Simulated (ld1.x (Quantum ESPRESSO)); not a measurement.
Scattering properties, ultrasoft potential for Se

```
Element                 : selenium
Generator               : ld1.x (Quantum ESPRESSO) 7.5
Type                    : ultrasoft
Functional              : PBEsol
Relativity              : scalar-relativistic
Frozen core             : [Ar]
Valence charge          : 16
Reference configuration : 3d10 4s2 4p4
Partial waves           : 4s (bound): rcut 1.40, rcutus 1.50 bohr; 4s channel at -0.5 Ry: rcut 1.40, rcutus 1.50 bohr; 4p (bound): rcut 1.20, rcutus 1.60 bohr; 4p channel at 0.4 Ry: rcut 1.20, rcutus 1.60 bohr; 3d (bound): rcut 0.75, rcutus 1.00 bohr; 3d channel at -3.35 Ry: rcut 0.75, rcutus 1.00 bohr
Local potential         : all-electron potential smoothed inside 1.15 bohr (lloc = -1)
Core correction         : none
Augmentation charge     : PSQ, radius 0.65 bohr
```

The phase is arctan(r·u′/u) with u = r·R(r), unwrapped; energies in Ry, scanned from -6 to 5 Ry. A pole is an energy at which the radial function vanishes at the test radius. The pseudo phase is shifted by a multiple of π to meet the all-electron one at the reference energy, and phase errors are pseudo minus all-electron; the curves can meet again beyond the range given. Levels narrower than the energy grid can be missing from the lists of poles.

Problem. For each channel, where are the poles, and over which energies does the pseudopotential scatter like the atom?

Solution.

```csv
channel,radius (bohr),reference energy (Ry),"poles, all-electron","poles, pseudo",unbroken range about the reference energy with phases within 0.05 rad,phase error 1 Ry above the reference energy (rad)
s,1.74,-1.27,2.75,2.76,the whole range,-0.009
p,1.74,-0.48,4.62,4.51,the whole range,-0.000
d,1.74,-3.90,-3.79,-3.79,the whole range,-0.000
```

Phases in the p channel:

| E (Ry) | all-electron | pseudo |
| --- | --- | --- |
| -6.00 | 1.301 | 1.299 |
| -5.74 | 1.292 | 1.291 |
| -5.48 | 1.284 | 1.282 |
| -5.22 | 1.274 | 1.273 |
| -4.96 | 1.263 | 1.262 |
| -4.70 | 1.252 | 1.251 |
| -4.44 | 1.239 | 1.238 |
| -4.18 | 1.224 | 1.223 |
| -3.92 | 1.208 | 1.207 |
| -3.66 | 1.189 | 1.189 |
| -3.40 | 1.168 | 1.167 |
| -3.14 | 1.144 | 1.143 |
| -2.88 | 1.115 | 1.115 |
| -2.62 | 1.081 | 1.081 |
| -2.36 | 1.040 | 1.040 |
| -2.10 | 0.991 | 0.990 |
| -1.84 | 0.928 | 0.928 |
| -1.58 | 0.850 | 0.849 |
| -1.32 | 0.747 | 0.747 |
| -1.06 | 0.612 | 0.612 |
| -0.80 | 0.433 | 0.433 |
| -0.54 | 0.203 | 0.203 |
| -0.28 | -0.070 | -0.070 |
| -0.02 | -0.354 | -0.354 |
| 0.24 | -0.608 | -0.608 |
| 0.50 | -0.812 | -0.812 |
| 0.76 | -0.968 | -0.968 |
| 1.02 | -1.085 | -1.085 |
| 1.28 | -1.175 | -1.176 |
| 1.54 | -1.246 | -1.246 |
| 1.80 | -1.302 | -1.302 |
| 2.06 | -1.348 | -1.349 |
| 2.32 | -1.386 | -1.387 |
| 2.58 | -1.418 | -1.419 |
| 2.84 | -1.446 | -1.448 |
| 3.10 | -1.470 | -1.472 |
| 3.36 | -1.492 | -1.494 |
| 3.62 | -1.511 | -1.514 |
| 3.88 | -1.528 | -1.532 |
| 4.14 | -1.544 | -1.549 |
| 4.40 | -1.559 | -1.564 |
| 4.66 | -1.573 | -1.579 |
| 4.92 | -1.586 | -1.594 |

The calculation behind this needed 1.9 s of wall time on one thread (processor not recorded).
